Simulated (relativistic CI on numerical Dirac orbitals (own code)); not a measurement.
## Energy levels of Ds12+

These numbers are calculated, not measured: Dirac-Coulomb-Breit CI, orbitals from a KLI potential per configuration, model QED, unscaled Slater integrals (own radial code, finite nucleus).

CI space (outside the closed core [Xe] 4f14): 5d¹⁰5f¹²6s²6p⁶, 5d¹⁰5f¹⁴6s²6p⁴, 5d¹⁰5f¹³6s²6p⁵, 5d¹⁰5f¹²6s²6p⁵6d, 5d¹⁰5f¹⁴6p⁶, 5d¹⁰5f¹⁴6s6p⁵, 5d¹⁰5f¹³6s6p⁶, 5d¹⁰5f¹³6s²6p⁴6d, 5d¹⁰5f¹⁰6s²6p⁶6d², 5d¹⁰5f¹³6s²6p⁴7s, 5d¹⁰5f¹²6s6p⁶6d, 5d¹⁰5f¹¹6s²6p⁶6d, 5d¹⁰5f¹²6s²6p⁵7s, 5d¹⁰5f¹¹6s²6p⁶5g, 5d¹⁰5f¹³6s6p⁵6d, 5d¹⁰5f¹³6s²6p⁴7p, 5d¹⁰5f¹²6s²6p⁵6g, 5d¹⁰5f¹¹6s²6p⁶7s, 5d¹⁰5f¹³6s6p⁵7s, 5d⁹5f¹³6s²6p⁶, 5d¹⁰5f¹³6s²6p⁴5g, 5d¹⁰5f¹²6s6p⁶6f, 5d¹⁰5f¹³6s6p⁵7p, 5d¹⁰5f¹³6s6p⁵6f, 5d¹⁰5f¹³6s²6p⁴6g, 5d¹⁰5f¹³6p⁶6d, 5d¹⁰5f¹²6s²6p⁵8s, 5d⁹5f¹⁴6s²6p⁵, 5d¹⁰5f¹²6s6p⁶7s, 5d¹⁰5f¹³6p⁶7s, 5d¹⁰5f¹¹6s²6p⁶8s, 5d⁸5f¹⁴6s²6p⁶, 5d¹⁰5f¹³6p⁶7p, 5d⁹5f¹⁴6s6p⁶, 5d¹⁰5f¹³6p⁶5g, 5d¹⁰5f¹¹6s6p⁶7s². Levels of other configurations are missing.

The lowest level is 5d¹⁰5f¹⁴6s²6p⁴ ³P2, with 69 % of that term; Hund's rules for 5d¹⁰5f¹⁴6s²6p⁴ give ³P with J = 2, in agreement.

| No. | Configuration | Term | J | E (cm⁻¹) | % | Next component (%) | Lifetime (s) |
| --- | --- | --- | --- | --- | --- | --- | --- |
| 1 | 5d¹⁰5f¹⁴6s²6p⁴ | ³P | 2 | 0 | 69 | 31 ¹D |  |
| 2 | 5d¹⁰5f¹⁴6s²6p⁴ | ¹S | 0 | 27623 | 63 | 36 ³P | 3.30e-01 |
| 3 | 5d¹⁰5f¹³6s²6p⁵ | ³F | 4 | 172173 | 76 | 15 ¹G | 4.30e-04 |
| 4 | 5d¹⁰5f¹³6s²6p⁵ | ¹F | 3 | 172565 | 49 | 36 ³D | 5.60e-04 |
| 5 | 5d¹⁰5f¹³6s²6p⁵ | ³G | 5 | 176638 | 100 |  | 5.82e+00 |
| 6 | 5d¹⁰5f¹³6s²6p⁵ | ¹D | 2 | 191666 | 56 | 36 ³D | 4.05e-04 |
| 7 | 5d¹⁰5f¹³6s²6p⁵ | ³F | 3 | 211964 | 54 | 21 ³G | 5.43e-04 |
| 8 | 5d¹⁰5f¹³6s²6p⁵ | ³F | 2 | 219906 | 52 | 41 ³D | 2.25e-04 |
| 9 | 5d¹⁰5f¹³6s²6p⁵ | ³G | 4 | 228150 | 51 | 48 ¹G | 2.88e-04 |
| 10 | 5d¹⁰5f¹³6s²6p⁵ | ³D | 1 | 229899 | 100 |  | 4.13e-04 |
| 11 | 5d¹⁰5f¹⁴6s²6p⁴ | ³P | 1 | 354529 | 99 | 1 5d¹⁰5f¹²6s²6p⁶ ³P | 1.03e-06 |
| 12 | 5d¹⁰5f¹²6s²6p⁶ | ³H | 6 | 366813 | 95 | 5 ¹I | 1.59e-04 |
| 13 | 5d¹⁰5f¹⁴6s²6p⁴ | ¹D | 2 | 367959 | 65 | 29 ³P | 1.43e-06 |
| 14 | 5d¹⁰5f¹²6s²6p⁶ | ³F | 4 | 372193 | 60 | 35 ¹G | 1.32e-04 |
| 15 | 5d¹⁰5f¹²6s²6p⁶ | ¹D | 2 | 391704 | 48 | 24 ³F | 2.64e-05 |
| 16 | 5d¹⁰5f¹²6s²6p⁶ | ³H | 5 | 408082 | 100 |  | 1.56e-04 |
| 17 | 5d¹⁰5f¹²6s²6p⁶ | ³F | 4 | 413872 | 35 | 35 ¹G | 1.07e-04 |
| 18 | 5d¹⁰5f¹²6s²6p⁶ | ³F | 3 | 415547 | 100 |  | 1.28e-04 |
| 19 | 5d¹⁰5f¹²6s²6p⁶ | ³P | 0 | 421287 | 68 | 32 ¹S | 6.45e-05 |
| 20 | 5d¹⁰5f¹²6s²6p⁶ | ³P | 2 | 433285 | 55 | 44 ³F | 7.48e-05 |
| 21 | 5d¹⁰5f¹²6s²6p⁶ | ¹I | 6 | 441389 | 95 | 5 ³H | 1.23e-04 |
| 22 | 5d¹⁰5f¹²6s²6p⁶ | ³P | 1 | 445385 | 99 | 1 5d¹⁰5f¹⁴6s²6p⁴ ³P | 4.65e-05 |
| 23 | 5d¹⁰5f¹²6s²6p⁶ | ³H | 4 | 454569 | 67 | 28 ¹G | 9.86e-05 |
| 24 | 5d¹⁰5f¹²6s²6p⁶ | ¹D | 2 | 472454 | 47 | 30 ³F | 4.82e-05 |
| 25 | 5d¹⁰5f¹²6s²6p⁶ | ¹S | 0 | 514362 | 67 | 32 ³P | 3.80e-05 |
| 26 | 5d¹⁰5f¹³6s²6p⁵ | ³D | 3 | 542825 | 57 | 28 ³F | 8.38e-07 |
| 27 | 5d¹⁰5f¹³6s²6p⁵ | ³G | 4 | 549724 | 39 | 36 ¹G | 8.31e-07 |
| 28 | 5d¹⁰5f¹³6s²6p⁴6d | ⁵D° | 4 | 553154 | 50 | 29 ³F° | 6.52e-10 |
| 29 | 5d¹⁰5f¹³6s²6p⁴6d | ³D° | 3 | 555614 | 42 | 28 ⁵P° | 1.69e-09 |
| 30 | 5d¹⁰5f¹³6s²6p⁴6d | ³H° | 5 | 564872 | 23 | 19 ⁵G° | 1.56e-09 |

Energies count from the lowest computed level; ° marks odd parity; lifetimes are radiative, by E1, M1, E2, M2 decay to levels of this space only.

The mean weight of the leading LS term, summed over parents, in these 30 levels is 66 %, and that of the leading jj configuration (from the same eigenvectors) 97 %, so jj coupling describes them better and the LS labels are nominal.

At this charge transitions that keep the count of f electrons are usually good to a few per cent. Terms inside the open d or f shell come out 10 to 20 % too wide with unscaled integrals. Levels and lines within the n = 5 or 6 shells can be off by up to 10 % or somewhat more, and those that change n by about 2 %, since core polarisation is missing. Levels that differ in their count of f electrons can be misplaced by several ten thousand cm⁻¹, since the correlation energy of f electrons is missing or only estimated; rates across such gaps can be off by orders of magnitude. The computed lowest level isn't the tabulated ground level, which NIST ASD gives as 5f12 3H6; for such ions that label comes from theory and may be the wrong one.

LS names give the leading component of a level, which can be under half, so a name can repeat, a term be missing and a line seem to break the LS rules.

The calculation behind this took 27 s of wall time on one thread (processor not recorded).
